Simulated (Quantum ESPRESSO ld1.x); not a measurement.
The run below uses ld1.x (Quantum ESPRESSO 7.5).

```
 &input
    atom='Cf',
    iswitch=1,
    rel=1,
    dft='WC',
    config='[Rn] 5f10 7s2',
    verbosity='high',
    prefix='ld1',
    max_out_wfc=37,
    file_charge='ld1.rho',
 /
```

Output:

```
     Program LD1 v.7.5 starts

     --------------------------- All-electron run ----------------------------

     scalar relativistic calculation

     atomic number is 98.00
     dft =WC   lsd =0 sic =0 latt =0  beta=0.20 tr2=1.0E-14
     Exchange-correlation= WC
                           (   1   4  11   4   0   0   0)
     mesh =2149 r(mesh) =  99.38811 a.u. xmin = -8.00 dx = 0.00800
     1 Ry =  13.60569312 eV, c = 137.03599908

     n l     nl                  e(Ry)          e(Ha)          e(eV)
     1 0     1S 1( 2.00)   -9983.020527322   -4991.510263661-135825.9137353
     2 0     2S 1( 2.00)   -1913.081119978    -956.540559989 -26028.7946378
     2 1     2P 1( 6.00)   -1548.384143312    -774.192071656 -21066.8394904
     3 0     3S 1( 2.00)    -492.555976521    -246.277988260  -6701.5654624
     3 1     3P 1( 6.00)    -392.925954613    -196.462977307  -5346.0299585
     4 0     4S 1( 2.00)    -129.965924967     -64.982962483  -1768.2764915
     4 1     4P 1( 6.00)     -97.550412114     -48.775206057  -1327.2409712
     3 2     3D 1(10.00)    -315.468958505    -157.734479252  -4292.1738392
     5 0     5S 1( 2.00)     -29.587800524     -14.793900262   -402.5625341
     5 1     5P 1( 6.00)     -19.271483768      -9.635741884   -262.2018942
     4 2     4D 1(10.00)     -68.065736891     -34.032868445   -926.0815283
     6 0     6S 1( 2.00)      -4.140742979      -2.070371490    -56.3376783
     5 2     5D 1(10.00)      -9.291489898      -4.645744949   -126.4171602
     4 3     4F 1(14.00)     -37.866169666     -18.933084833   -515.1954842
     6 1     6P 1( 6.00)      -1.776606403      -0.888303202    -24.1719615
     5 3     5F 1(10.00)      -0.299001038      -0.149500519     -4.0681164
     7 0     7S 1( 2.00)      -0.293982698      -0.146991349     -3.9998384

     final scf error:  4.0E-15 reached in  35 iterations

     Etot =  -65887.647836 Ry,  -32943.823918 Ha, -896447.117056 eV

     Ekin =   80028.693028 Ry,   40014.346514 Ha, 1088845.838379 eV
     Encl = -169151.887398 Ry,  -84575.943699 Ha,-2301428.671112 eV
     Eh   =   24292.279973 Ry,   12146.139987 Ha,  330513.306571 eV
     Exc  =   -1056.733440 Ry,    -528.366720 Ha,  -14377.590894 eV

     normalization and overlap integrals

     s(1S/1S) =  1.000000  <r> =   0.0124  <r2> =    0.0002  r(max) =   0.0072
     s(1S/2S) = -0.063811
     s(1S/3S) = -0.027727
     s(1S/4S) = -0.014206
     s(1S/5S) = -0.007343
     s(1S/6S) = -0.003265
     s(1S/7S) = -0.000929
     s(2S/2S) =  1.000000  <r> =   0.0519  <r2> =    0.0032  r(max) =   0.0438
     s(2S/3S) = -0.018518
     s(2S/4S) = -0.009010
     s(2S/5S) = -0.004598
     s(2S/6S) = -0.002039
     s(2S/7S) = -0.000580
     s(2P/2P) =  1.000000  <r> =   0.0494  <r2> =    0.0030  r(max) =   0.0382
     s(2P/3P) = -0.013626
     s(2P/4P) = -0.006343
     s(2P/5P) = -0.003107
     s(2P/6P) = -0.001182
     s(3S/3S) =  1.000000  <r> =   0.1342  <r2> =    0.0206  r(max) =   0.1238
     s(3S/4S) = -0.006744
     s(3S/5S) = -0.003299
     s(3S/6S) = -0.001449
     s(3S/7S) = -0.000411
     s(3P/3P) =  1.000000  <r> =   0.1401  <r2> =    0.0228  r(max) =   0.1289
     s(3P/4P) = -0.005448
     s(3P/5P) = -0.002557
     s(3P/6P) = -0.000965
     s(4S/4S) =  1.000000  <r> =   0.2886  <r2> =    0.0940  r(max) =   0.2756
     s(4S/5S) = -0.002450
     s(4S/6S) = -0.001045
     s(4S/7S) = -0.000296
     s(4P/4P) =  1.000000  <r> =   0.3140  <r2> =    0.1119  r(max) =   0.2985
     s(4P/5P) = -0.001950
     s(4P/6P) = -0.000717
     s(3D/3D) =  1.000000  <r> =   0.1278  <r2> =    0.0191  r(max) =   0.1055
     s(3D/4D) = -0.004002
     s(3D/5D) = -0.001677
     s(5S/5S) =  1.000000  <r> =   0.5886  <r2> =    0.3872  r(max) =   0.5616
     s(5S/6S) = -0.000717
     s(5S/7S) = -0.000200
     s(5P/5P) =  1.000000  <r> =   0.6670  <r2> =    0.4992  r(max) =   0.6282
     s(5P/6P) = -0.000483
     s(4D/4D) =  1.000000  <r> =   0.3247  <r2> =    0.1212  r(max) =   0.3009
     s(4D/5D) = -0.001437
     s(6S/6S) =  1.000000  <r> =   1.3009  <r2> =    1.8932  r(max) =   1.1818
     s(6S/7S) = -0.000111
     s(5D/5D) =  1.000000  <r> =   0.7731  <r2> =    0.6788  r(max) =   0.7026
     s(4F/4F) =  1.000000  <r> =   0.3157  <r2> =    0.1159  r(max) =   0.2585
     s(4F/5F) = -0.000738
     s(6P/6P) =  1.000000  <r> =   1.6605  <r2> =    3.1202  r(max) =   1.4434
     s(5F/5F) =  1.000000  <r> =   1.2040  <r2> =    1.8421  r(max) =   0.8720
     s(7S/7S) =  1.000000  <r> =   3.9017  <r2> =   17.3353  r(max) =   3.2905

     ------------------------ End of All-electron run ------------------------
```

Run on one thread of a shared host, so times are rough (Intel(R) Xeon(R) Processor @ 2.60GHz): 0.83 s of CPU time, 0.86 s wall, 35 iterations on 2149 mesh points.
